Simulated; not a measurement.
Values are calculated unless marked as measured or tabulated.
Question: The mean radii <r> (bohr) of the occupied orbitals of an atom or ion are listed with their occupations. Code: a radial shooting solver on a logarithmic mesh with Libxc functionals. Model: non-relativistic Kohn-Sham, LDA (Slater exchange, Perdew-Wang correlation), spin-unpolarised, spherical densities, point nucleus.

| orbital | occ. | <r> |
|---|---|---|
| 1s | 2 | 0.01740 |
| 2s | 2 | 0.07297 |
| 2p | 6 | 0.06156 |
| 3s | 2 | 0.1826 |
| 3p | 6 | 0.1734 |
| 3d | 10 | 0.1506 |
| 4s | 2 | 0.3945 |
| 4p | 6 | 0.3952 |
| 4d | 10 | 0.3946 |
| 4f | 14 | 0.3897 |
| 5s | 2 | 0.8390 |
| 5p | 6 | 0.8842 |
| 5d | 10 | 1.018 |
| 6s | 2 | 1.898 |
| 6p | 4 | 2.128 |

Name the element and its charge.

Answer: Z = 87, francium, charge +3: Fr3+ in [Hg] 6p4. The 1s radius gives Z: for a bare nucleus <r> = 1.5/Z, 0.01724 bohr for Z = 87, and screening makes it slightly larger (0.01740 here). The occupations add up to 84, and the charge is Z minus that.

Timing: the run behind this took 0.16 s of wall time on one thread (processor not recorded).
